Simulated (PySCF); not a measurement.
Level of theory: B3LYP-D3(BJ)/def2-TZVP run with PySCF. Gas-phase values, no solvent. One relaxed conformer stands for a flexible species; it need not be the lowest. B3LYP has the VWN-RPA correlation part, as in Gaussian. Excitations are Tamm–Dancoff values on a coarser integration grid. The basis has no diffuse functions, so Rydberg states are missing or too high.

Reference species (SMILES): `C=CC(=C)OC` (C–C–C–O torsion 0°, C–C–O–C torsion 0°) (neutral, multiplicity 1).

```json
{
 "S1–T1 gap (TDA)": "2.37 eV",
 "HOMO–LUMO gap": "5.43 eV"
}
```

Changed species: `C=C/C=C/OC` (C–C–C–C torsion -180°, C–C–O–C torsion 0°).

Task: Predict the effect on the S1–T1 gap (TDA) and HOMO–LUMO gap.

Result: the S1–T1 gap (TDA) goes up by 0.29 eV, to 2.66 eV; the HOMO–LUMO gap falls by 0.08 eV, to 5.35 eV.
